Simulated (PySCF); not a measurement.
**Radial density of Ra⁸⁷⁺ (radium, charge +87)**

TPSS, 1s1, 2S determinant. Computed with PySCF 2.14 in an uncontracted even-tempered set (15 s from 310 bohr⁻², ratio 2.2; 7 p from 460 bohr⁻², ratio 2.4; 4 d from 1400 bohr⁻², ratio 2.4; 3 f from 2100 bohr⁻², ratio 2.4; 3 g from 3100 bohr⁻², ratio 2.4), with the non-relativistic Hamiltonian (point nucleus).

```csv
r (bohr),4πr²ρ (e/bohr),4πr²(ρα − ρβ)
0.000292,0.2205,0.2205
0.000491,0.6024,0.6024
0.000826,1.607,1.6066
0.00139,4.117,4.1171
0.00234,9.859,9.8590
0.00393,21.07,21.0730
0.00661,37.20,37.2015
0.0111,47.61,47.6113
0.0187,35.48,35.4757
0.0314,10.64,10.6433
0.0529,0.6929,0.6929
0.0890,0.003302,0.0033
```

A non-relativistic calculation at this Z misses sizeable relativistic shifts. For one electron the Hartree and exchange-correlation energies should cancel; what remains is the self-interaction error.
